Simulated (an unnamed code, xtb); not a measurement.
One start, two levels: Al(Me)2 (intended: SMILES [CH3][Al][CH3]), flat 2D drawing taken as the geometry.

```xyz
9

Al     0.9687    -0.1757    -0.2672
C     -0.0831     1.2858    -1.1844
H     -0.6531     2.0778    -1.6813
H      0.7896     1.5255    -1.8032
H     -0.9561     1.0460    -0.5653
C      0.1017    -1.2891     1.1791
H     -0.3691    -1.8934     1.9643
H      1.0326    -1.8562     1.3007
H     -0.8314    -0.7207     1.0573
```
Charge 0, spin multiplicity 2.

With GFN2-xTB (xtb 6.7.1) the first stationary point (minimum) lies 136.3 kcal/mol below the start; the intended bonds are there; point group C2v.

Question: What does PBE0/def2-TZVP, unrestricted (unnamed code) give from the same start?

Answer: The same connectivity: the first stationary point (saddle of order 5, 1477i, 1330i, 402i, 308i, 282i cm⁻¹; C2v, probably held by the symmetry of the start) lies 35.7 kcal/mol below the start; after following the imaginary mode down by a further 116.5 kcal/mol, the intended bonds are there; point group C2v.
Bonds (Å): Al1–C2 1.971, Al1–C6 1.971, C2–H3 1.097, C2–H4 1.091, C2–H5 1.097, C6–H7 1.097, C6–H8 1.091, C6–H9 1.097; angles (°): C2–Al1–C6 117.8, Al1–C2–H3 109.6, Al1–C2–H4 114.1, Al1–C2–H5 109.6, H3–C2–H4 108.1, H3–C2–H5 107.0, H4–C2–H5 108.1, Al1–C6–H7 109.6, Al1–C6–H8 114.1, Al1–C6–H9 109.6, H7–C6–H8 108.1, H7–C6–H9 107.0, H8–C6–H9 108.1. GFN2-xTB: The run left the plane of its flat start without a push: numerical noise or an electronic solution of lower symmetry broke it.
GFN2-xTB: This xTB method has no spin polarisation; the multiplicity only sets the occupations.
PBE0: <S²> = 0.75.  The drop is so large because both carbons are still planar at the saddle and become tetrahedral on the way down. Bonds are judged by distance (1.2 times the sum of covalent radii, 1.32 for bridging hydrogen, 1.5 where pieces are held stiffly; atoms across a flat four-ring of two O, N, S or halogen bridges, and doubly bridged s-block atoms, are not joined).
